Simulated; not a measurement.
Species: SiBr4, charge 0, singlet. SiBr4 (tetrabromosilane, SMILES Br[Si](Br)(Br)Br).
B3LYP-D3(BJ)/def2-TZVP minimum from the program:
```xyz
5

Br    -1.1859    -1.4793    -1.1334
Si     0.0000     0.0000     0.0000
Br    -1.1007     1.9130     0.0899
Br     1.9412     0.3140    -1.0061
Br     0.3454    -0.7477     2.0496
```
Charge 0, spin multiplicity 1.

Atomisation energy term by term, kcal/mol (programs: the program). UHF or UKS for unpaired electrons; spin-orbit terms are left out. Correlated methods leave the cores frozen (noble-gas shells, and filled d and f shells in the p block). No relativity. CBS(X,Y): correlation extrapolated as X^-3, Hartree-Fock from the larger set. A bracket is a step between two methods taken in the basis named. Spin-orbit terms, left out, reach several kcal/mol for Br and I, and more for heavier atoms.

```json
[
 {"term": "Hartree-Fock", "basis": "def2-QZVPP", "kcal/mol": "227.70"},
 {"term": "CCSD correlation", "basis": "CBS(def2-TZVPP,def2-QZVPP)", "kcal/mol": "88.76"},
 {"term": "(T)", "basis": "CBS(def2-TZVPP,def2-QZVPP)", "kcal/mol": "11.78"},
 {"term": "CCSDT(Q) - CCSD(T)", "basis": "def2-SVP", "kcal/mol": "0.31"},
 {"term": "minus zero-point energy", "basis": "B3LYP-D3(BJ)/def2-TZVP, harmonic", "kcal/mol": "-3.22"},
 {"term": "sum: D0", "basis": "", "kcal/mol": "325.3"}
]
```
